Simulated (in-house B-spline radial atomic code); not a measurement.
Ionising Fm7+ with different functionals

Computed with a B-spline radial code for spherical atoms: four-component Dirac-Coulomb Hamiltonian, Fermi nucleus of rms radius 5.88517 fm, spin-restricted, spherical fractional occupations for the functionals. The ionisation energy is the difference of two self-consistent energies, [Rn] 5f7 → [Rn] 5f6, without Breit or QED terms; ε is the level of the shell that loses the electron (mean over j). The electron is taken from both j subshells in proportion to 2j + 1, so the result is a j average, not the step between ground levels.

Hybrids are left out here: with spherical fractional occupations of an open shell their exact exchange keeps a self-interaction that integer-occupation calculations don't have.

```json
{"method": "LDA VWN5", "rung": "LDA", "ΔSCF (eV)": "118.73", "-ε(5f) (eV)": "108.33"}
{"method": "relativistic LDA", "rung": "LDA", "ΔSCF (eV)": "118.99", "-ε(5f) (eV)": "108.58"}
{"method": "LDA PW92", "rung": "LDA", "ΔSCF (eV)": "118.72", "-ε(5f) (eV)": "108.32"}
{"method": "LDA exchange-only", "rung": "LDA", "ΔSCF (eV)": "116.68", "-ε(5f) (eV)": "106.30"}
{"method": "PBE", "rung": "GGA", "ΔSCF (eV)": "118.47", "-ε(5f) (eV)": "108.07"}
{"method": "PBEsol", "rung": "GGA", "ΔSCF (eV)": "118.51", "-ε(5f) (eV)": "108.10"}
{"method": "BLYP", "rung": "GGA", "ΔSCF (eV)": "118.14", "-ε(5f) (eV)": "107.74"}
{"method": "RPBE", "rung": "GGA", "ΔSCF (eV)": "118.44", "-ε(5f) (eV)": "108.03"}
{"method": "PW91", "rung": "GGA", "ΔSCF (eV)": "118.55", "-ε(5f) (eV)": "108.15"}
{"method": "BP86", "rung": "GGA", "ΔSCF (eV)": "?", "-ε(5f) (eV)": "?"}
{"method": "AM05", "rung": "GGA", "ΔSCF (eV)": "118.56", "-ε(5f) (eV)": "108.15"}
{"method": "OLYP", "rung": "GGA", "ΔSCF (eV)": "?", "-ε(5f) (eV)": "?"}
```

(1) What does OLYP give?

(2) What does BP86 give?

(3) How do they compare with the NIST value?

## Answers

(1) ΔSCF 119.20 eV, and -ε(5f) = 108.75 eV.

(2) ΔSCF 118.56 eV, and -ε(5f) = 108.15 eV.

(3) NIST lists 120 eV ± 2.1 (tabulated theory, ground level to ground level). Errors run from -3.32 to -0.80 eV; all lie within about twice that uncertainty, so the table can't rank the methods.

Time and hardware: 12 timed runs behind this took 1.9 to 2.2 s of wall time each (median 2 s), on one thread (processor not recorded).
